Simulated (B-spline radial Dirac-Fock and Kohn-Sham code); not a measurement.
Kohn-Sham estimates against Dirac-Fock for the levels of Rn⁵²⁺

System: Rn⁵²⁺ in the configuration [Ar] 3d10 4s2 4p4.

The density-functional columns are spherical, spin-unpolarised Dirac-Kohn-Sham results without Breit or QED terms: −ε is minus the orbital energy of the initial state and ΔSCF the difference of two total energies. The reference in the last column comes from relaxed Dirac-Fock hole states (ΔSCF) with Breit and QED corrections and a finite nucleus. All numbers are from a B-spline atomic structure program, in eV; a selection of levels is shown. The Kohn-Sham columns are given as differences from the reference. For the 1s level of heavy atoms much of the gap between ΔSCF and the reference is the Breit and QED part, -583.7 eV here; for other levels the error of the functional can be larger.

```csv
level,LDA −ε − DF,LDA ΔSCF − DF,Dirac-Fock
1s,-154.8,+574.9,101283.5
2s,-210.5,-43.0,20916.9
2p1/2,-146.8,+61.0,20199.9
3s,-126.9,-57.2,7209.4
3p1/2,-102.6,-28.7,6894.6
3d3/2,-73.1,+4.3,5756.0
3d5/2,-75.6,-0.4,5621.2
4s,-36.1,0.0,3434.4
4p,-27.1,+7.9,3152.3
```

Values without a named source are computed, but for edge energies of neutral atoms, which are taken from tables.
